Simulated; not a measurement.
`C[O][Al]([OH])[O][SiH3]` + `[OH][Sc]([OH])[OH]` → `[OH][Sc]([OH])[O][SiH3]` + `C[O][Al]([OH])[OH]`  (ligand exchange at the Si–O bond)

Gas-phase electronic energies from the program, PBE0-D4/def2-TZVP geometries. CBS: MP2 limit from def2 TZ/QZ plus the TZ coupled-cluster correction, frozen cores. DFT in def2-TZVPP. B3LYP here is the variant with VWN-RPA as its local correlation; programs differ in this. For Sc outer-core shells are correlated without core-valence functions, which leaves a few kJ/mol of doubt a bond. Scalar relativity is left out up to krypton. One conformer a species, not always the lowest.

`C[O][Al]([OH])[O][SiH3]`:

Cartesian coordinates in Å:
```
C 0.433 2.231 -1.070
O 0.214 1.841 0.256
Al -0.077 0.369 1.007
O -0.295 0.299 2.677
O -0.154 -1.047 0.116
Si -0.302 -2.592 -0.358
H -0.332 2.950 -1.380
H 1.409 2.717 -1.161
H 0.407 1.385 -1.766
H -0.262 1.082 3.224
H -0.077 -2.686 -1.826
H 0.699 -3.448 0.332
H -1.664 -3.103 -0.051
```

`[OH][Sc]([OH])[OH]`:

Cartesian coordinates in Å:
```
O 1.115 0.943 1.172
Sc 0.000 0.000 0.000
O 0.057 -1.871 -0.044
O -1.172 0.928 -1.128
H 1.579 1.604 1.675
H 0.245 -2.794 0.094
H -1.824 1.189 -1.769
```

`[OH][Sc]([OH])[O][SiH3]`:

```xyz
10

O    -0.710   -1.300    2.302
Sc    0.143   -1.109    0.657
O     1.202   -2.460   -0.068
O    -0.072    0.515   -0.311
Si   -0.249    1.904   -1.132
H    -1.126   -1.443    3.146
H     1.730   -3.183   -0.393
H     1.000    2.715   -1.070
H    -0.559    1.638   -2.565
H    -1.359    2.723   -0.566
```

`C[O][Al]([OH])[OH]`:

Z-matrix (Å, degrees):
```
C
O 1 1.399
H 1 1.095 2 110.0
H 1 1.096 2 112.5 3 -120.6
H 1 1.095 2 110.0 3 118.7
Al 2 1.678 1 134.3 3 120.6
O 6 1.689 2 119.4 1 -0.0
O 6 1.689 2 120.5 1 180.0
H 7 0.955 6 122.5 2 -180.0
H 8 0.955 6 122.3 2 -0.0
```

```json
{"level": "B3LYP-D4", "ΔE (kcal/mol)": "-1.0"}
{"level": "MP2/def2-TZVPP", "ΔE (kcal/mol)": "-1.8"}
```

Question: What does CCSD(T)/CBS give? (Best estimate.)

Answer: The calculation gave: -2.0 kcal/mol. The listed levels differ from it by 1.0, 0.2 kcal/mol.

Largest T1 diagnostic among the species: 0.016.

Leaving LDA and LC-ωPBE aside and taking each functional with its dispersion term where it has one, the values, not all of them listed here, spread over 1.0 kcal/mol, from revPBE-D4 to CAM-B3LYP-D4. At CCSD(T), def2-SVP lies −1.1 kcal/mol from the extrapolated value and def2-TZVPP +0.2 kcal/mol.

CCSD(T)/CBS has its own doubt, a few kJ/mol and more with outer-core shells, so smaller differences from it don't rank the levels.

Wall times of runs on species here (7 to 13 atoms): revPBE-D4/def2-TZVPP single point (4 runs), 1.6 to 2.5 s each on 2 to 4 threads, plus one NVIDIA H100 GPU for one of the runs; CAM-B3LYP-D4/def2-TZVPP single point (4 runs), 2 to 3.1 s each on 2 to 4 threads, plus one NVIDIA H100 GPU for one of the runs; B3LYP-D4/def2-TZVPP single point (4 runs), 3.1 to 4.1 s each on 2 to 4 threads, plus one NVIDIA H100 GPU for one of the runs; PBE0-D4/def2-TZVP vibrational analysis (4 runs), 69 s to 1.9 min each on 2 to 4 threads, plus one NVIDIA H100 GPU for one of the runs. They ran on AMD EPYC 7R13 or Arm Neoverse V1 (where recorded). Some hosts and some GPUs were shared, so the times are rough. The program was a development build.
